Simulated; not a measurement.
`[NH2][Ga]([F])[Cl]` + `C[SiH3]` → `C[SiH2][Ga]([F])[Cl]` + NH₃  (formal exchange of groups at a Ga–N bond)

Program: an electronic-structure code. Geometries: PBE0-D4/def2-TZVP. ΔE: electronic, gas phase. CCSD(T)/CBS adds triple-zeta CCSD(T) − MP2 to the extrapolated MP2 energy (def2 sets, frozen cores). This one scheme is used for every species. DFT in def2-TZVPP. For Ga outer-core shells are correlated without core-valence functions, which leaves a few kJ/mol of doubt a bond. Scalar relativity is left out up to krypton. One conformer a species, not always the lowest.

```csv
species,r2SCAN0 energy (Eh)
`[NH2][Ga]([F])[Cl]`,-2540.90242
`C[SiH3]`,-331.16822
`C[SiH2][Ga]([F])[Cl]`,-2815.52773
NH₃,-56.54138
```

(1) Work out ΔE.

Largest T1 diagnostic among the species: 0.013.

## Answers

(1) ΔE = (-2815.52773) + (-56.54138) − (-2540.90242) − (-331.16822) = 0.00153 Eh = +1.0 kcal/mol. CCSD(T)/CBS gives +1.5 kcal/mol.

The D4 term adds −0.9 kcal/mol with B3LYP and −0.6 kcal/mol with PBE0; it sums over pairs of atoms, weighted by their polarisabilities, and B3LYP, whose exchange is more repulsive, gets the larger term. In def2-TZVPP, CCSD(T) changes the Hartree–Fock value by −3.4 kcal/mol (the triples alone add −0.5 kcal/mol) and MP2 changes it by −2.2 kcal/mol. From PBE to PBE0 (25 % exact exchange), in def2-TZVPP and without D4, ΔE moves by +1.8 kcal/mol.

B3LYP here is the variant with VWN-RPA as its local correlation; programs differ in this.

Wall-clock times of runs on species here (4 to 10 atoms): PBE0-D4/def2-TZVPP single point (4 runs), 0.46 to 6.5 s each on 2 to 4 threads; PBE0-D4/def2-TZVP vibrational analysis (4 runs), 7.5 s to 2.5 min each on 2 to 4 threads, plus one NVIDIA H100 GPU for one of the runs. They ran on AMD EPYC 7R13 or Arm Neoverse V2 (where recorded). Some hosts and some GPUs were shared, and the program was a development build.
